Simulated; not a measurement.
Reactions of C2H3In, SMILES `C#[C][InH2]`.

Gas-phase electronic energies from the program, PBE0-D4/def2-TZVP geometries. CCSD(T)/CBS is the MP2 limit (def2-TZVPP, def2-QZVPP) plus CCSD(T) − MP2 in def2-TZVPP, frozen cores. This one scheme is used for every species, atoms too. DFT in def2-TZVPP. Open shells (•) are unrestricted, without spin–orbit coupling. Spin–orbit coupling would lower the free atoms: a little for C; strongly for In. def2 core potentials past Kr. Bonds to As, Br, Ge, In, Se are less sure, by a few kJ/mol each and by 10 to 20 or more in all where they break to atoms, as the def2 sets lack core-valence functions. Scalar relativity is left out up to krypton. One conformer a species, not always the lowest.

```tsv
reaction	CCSD(T)/CBS(def2) (kJ/mol)
`C#[C][InH2]` + arsine → `[AsH2][InH2]` + acetylene	?
`C#[C][InH2]` + CH₃SH → `C[S][InH2]` + acetylene	-63
`C#[C][InH2]` + H₂Se → `[SeH][InH2]` + acetylene	?
`C#[C][InH2]` + `N[SiH](F)[SeH]` → `C#[C][InH][NH2]` + `F[SiH2][SeH]`	43
`C#[C][InH2]` → 2 C• + 3 H• + In•	1984
`C#[C][InH2]` + `Cl[CH2][GeH3]` → `C#[C][GeH2][CH2]Cl` + `[InH3]`	19
`C#[C][InH2]` + `C#C[SiH](F)F` → `C#C[Si](F)(F)C#C` + `[InH3]`	?
`C#[C][InH2]` + HBr → `[Br][InH2]` + acetylene	-118
`C#[C][InH2]` + `CC(N)=O` → `C[C](=O)[InH2]` + `C#CN`	146
`C#[C][InH2]` + `B[SiH2]CN` → `B[SiH2][CH2][InH2]` + `C#CN`	-1
```

Problem. Fill in the missing values. (Best estimate.)

Solution. The program gave: `C#[C][InH2]` + arsine → `[AsH2][InH2]` + acetylene: -44.0 kJ/mol; `C#[C][InH2]` + H₂Se → `[SeH][InH2]` + acetylene: -92.1 kJ/mol; `C#[C][InH2]` + `C#C[SiH](F)F` → `C#C[Si](F)(F)C#C` + `[InH3]`: -2.2 kJ/mol.

Largest T1 diagnostic: 0.018, for `C[C](=O)[InH2]`.

Wall-clock times of runs on species here (2 to 12 atoms): PBE0-D4/def2-TZVPP single point (23 runs), 0.35 to 7 s each; PBE0-D4/def2-TZVP relaxation (23 runs), 1.4 s to 4.1 min each; MP2/def2-QZVPP single point (14 runs), 7.5 to 45 s each; PBE0-D4/def2-TZVP vibrational analysis (21 runs), 3.5 s to 5.1 min each. They ran on 2 to 4 threads of various AMD EPYC, Arm Neoverse and Intel Xeon processors (where recorded). Some hosts were shared with other jobs. The program was a development build.
